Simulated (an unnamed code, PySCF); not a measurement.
Species: CH₈ClNSi₂ (charge 0, singlet). 
Coordinates optimised at B3LYP-D3(BJ)/def2-TZVP (unnamed code):
```xyz
13

Si     0.6194     0.4621    -0.5705
C      1.5142    -1.1142    -0.9724
Cl     1.2633     1.0615     1.3231
N     -1.0862     0.2670    -0.6236
Si    -2.0752    -0.9955     0.0393
H      0.9671     1.5715    -1.4799
H      1.2335    -1.4690    -1.9662
H      2.5924    -0.9485    -0.9526
H      1.2811    -1.8954    -0.2481
H     -1.5857     1.1041    -0.8959
H     -2.8239    -0.5511     1.2391
H     -1.1775    -2.1096     0.4098
H     -3.0628    -1.4643    -0.9619
```
Charge 0, spin multiplicity 1.

PBE beside other levels, property by property. Valence correlation only, unless marked. UHF or UKS for open shells. Spin-orbit coupling is left out. Non-relativistic. Basis-set limits of correlation are two-point, X^-3; Hartree-Fock from the larger set. [CCSD(T)-MP2]/basis is that difference in the basis named. Rows marked 298 K are enthalpies with B3LYP-D3(BJ) harmonic zero-point and thermal terms. Atomisation energies are electronic, to ground-state atoms; the column to compare with has the core term from cc-pwCVTZ added, other frozen-core levels have none. Vertical energies are electronic, to the SCF solution reached for that spin. Frequencies are from the unnamed code or PySCF. The coupled-cluster column (unnamed code) is a level with limits of its own: (a) RI-MP2/CBS(aug-cc-pV(T+d)Z,aug-cc-pV(Q+d)Z)+[CCSD(T)-MP2]/aug-cc-pV(T+d)Z; (b) CCSD(T)/CBS(cc-pV(T+d)Z,cc-pV(Q+d)Z).

```csv
property,PBE/def2-TZVPD (unnamed code),SVWN5/def2-TZVPD (unnamed code),B3LYP-D3(BJ)/def2-TZVPD (unnamed code + dftd3),wB97M-V/def2-TZVPD (unnamed code),coupled cluster
vertical triplet-singlet gap (eV),5.60,5.59,5.97,6.41,6.38 (a)
atomisation energy (kcal/mol),1059.9,1189.5,1067.7,1070.7,1072.5 (b)
"H-N bond dissociation enthalpy, 298 K, to C[Si@H](Cl)[N][SiH3] + H atom (kcal/mol)",102.9,116.8,106.1,109.4,111.4 (b)
"H-Si bond dissociation enthalpy, 298 K, to C[Si@H](Cl)N[SiH2] + H atom (kcal/mol)",84.3,93.3,89.2,91.6,91.9 (b)
"proton affinity at N, enthalpy at 298 K, to C[Si@H](Cl)[NH2+][SiH3] (kcal/mol)",205.6,198.7,206.9,202.8,204.8 (b)
vertical ionisation energy to the doublet (eV),9.38,9.52,9.71,9.99,10.17 (a)
"H-Si bond dissociation enthalpy, 298 K, to C[Si](Cl)N[SiH3] + H atom (kcal/mol)",85.8,95.4,90.9,94.1,94.4 (b)
"C-H bond dissociation enthalpy, 298 K, to [CH2][Si@H](Cl)N[SiH3] + H atom (kcal/mol)",98.4,111.2,99.8,101.5,101.8 (b)
```

As the rows show:
- vertical triplet-singlet gap: PBE lies 0.78 eV below coupled cluster.
- atomisation energy: PBE lies 12.6 kcal/mol below coupled cluster.
- H-N bond dissociation enthalpy, 298 K, to C[Si@H](Cl)[N][SiH3] + H atom: PBE lies 8.5 kcal/mol below coupled cluster.
- H-Si bond dissociation enthalpy, 298 K, to C[Si@H](Cl)N[SiH2] + H atom: PBE lies 7.6 kcal/mol below coupled cluster.
- proton affinity at N, enthalpy at 298 K, to C[Si@H](Cl)[NH2+][SiH3]: PBE lies 0.8 kcal/mol above coupled cluster.
- vertical ionisation energy to the doublet: PBE lies 0.79 eV below coupled cluster.
- H-Si bond dissociation enthalpy, 298 K, to C[Si](Cl)N[SiH3] + H atom: PBE lies 8.6 kcal/mol below coupled cluster.
- C-H bond dissociation enthalpy, 298 K, to [CH2][Si@H](Cl)N[SiH3] + H atom: PBE lies 3.4 kcal/mol below coupled cluster.
